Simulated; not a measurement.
Values are calculated unless marked as measured or tabulated.
Si+, 13 electrons, occupied as [Ne] 3s2 3p1. Level of theory: non-relativistic Kohn-Sham, LDA (Slater exchange, VWN5 correlation), spin-polarised, spherical densities, point nucleus; open shells are filled with parallel spins first (a radial shooting solver on a logarithmic mesh with Libxc functionals).

Normalised radial functions P(r) = r R(r), r in bohr:

```
   r/bohr * 2p up, o 3p up, + 4s up (the largest magnitude, 1.3, reaches the edge; | marks zero, & curves that meet)
  0.01385                             &+
  0.01803                             o&
  0.02367                             o&
  0.03107                             o&
  0.04046                             |o&
   0.0531                             |o+ *
   0.0697                             |o+  *
  0.09149                             |+o     *
   0.1191                             |+ o        *
   0.1564                             +   o           *
   0.2053                            +|    o               *
   0.2673                           + |     o                  *
   0.3508                          +  |     o                    *
   0.4605                          +  |    o                     *
   0.6044                            +| o                    *
    0.787                           o |+               *
    1.033                       o     |   +      *
    1.356                  o          |    *+
    1.766               o             | *  +
    2.318               o             *+
    3.042                  o      +   *
    3.993                    +  o     *
    5.199                   +      o  *
    6.824                     +      o*
    8.958                         +   &
    11.66                            +&
    15.31                             &
```

2p up: eigenvalue -105.19 eV, 0 radial nodes, <r> = 0.539 bohr, 90 % of the charge inside 0.907 bohr. 3p up: eigenvalue -12.141 eV, 1 radial node at r = 0.714 bohr, <r> = 2.43 bohr, 90 % of the charge inside 3.74 bohr. 4s up (empty): eigenvalue -4.493 eV, 3 radial nodes at r = 0.150, 0.705, 2.47 bohr, <r> = 5.44 bohr, 90 % of the charge inside 7.95 bohr.

Timing: the calculation behind this needed 0.13 s of wall time on one thread (processor not recorded).
